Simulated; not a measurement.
`N[Si](F)(F)Cl` + `BB(C)O` → `C[Si](F)(F)Cl` + `BB(N)O`  (redistribution)

Isolated molecules relaxed with PBE0-D4/def2-TZVP; ΔE leaves out vibrations. CCSD(T)/CBS adds triple-zeta CCSD(T) − MP2 to the extrapolated MP2 energy (def2 sets, frozen cores). This one scheme is used for every species. Functionals use def2-TZVPP. HSE06 is defined as in plane-wave codes. One conformer a species, not always the lowest.

```json
{"level": "PBE-D4", "ΔE (eV)": "-0.54"}
{"level": "r2SCANh-D4", "ΔE (eV)": "-0.49"}
{"level": "CAM-B3LYP-D4", "ΔE (eV)": "-0.51"}
{"level": "BLYP", "ΔE (eV)": "-0.53"}
{"level": "r2SCAN", "ΔE (eV)": "-0.50"}
{"level": "PBE0", "ΔE (eV)": "-0.52"}
{"level": "r2SCANh", "ΔE (eV)": "-0.49"}
{"level": "HSE06", "ΔE (eV)": "-0.52"}
```

Q: What does CCSD(T)/CBS give? (Best estimate.)

A: Computed: -0.50 eV. The listed levels differ from it by -0.04, 0.01, -0.01, -0.03, 0.00, -0.02, 0.01, -0.02 eV.

Largest T1 diagnostic among the species: 0.013.

From BLYP to BHLYP (50 % exact exchange), in def2-TZVPP and without D4, ΔE moves by +0.05 eV. Leaving LDA and LC-ωPBE aside and taking each functional with its dispersion term where it has one, the values, not all of them listed here, spread over 0.08 eV, from PBE-D4 to B97M-V.

CCSD(T)/CBS has its own doubt, a few kJ/mol and more with outer-core shells, so smaller differences from it don't rank the levels.

Wall times of runs on species here (7 to 10 atoms): PBE0-D4/def2-TZVPP single point (4 runs), 1.6 to 8.5 s each; PBE0-D4/def2-TZVP vibrational analysis (3 runs), 60 s to 2 min each. They ran on 2 to 4 threads of various Arm Neoverse and Intel Xeon processors (where recorded). Some hosts were shared, so the times are rough. The program was a development build.
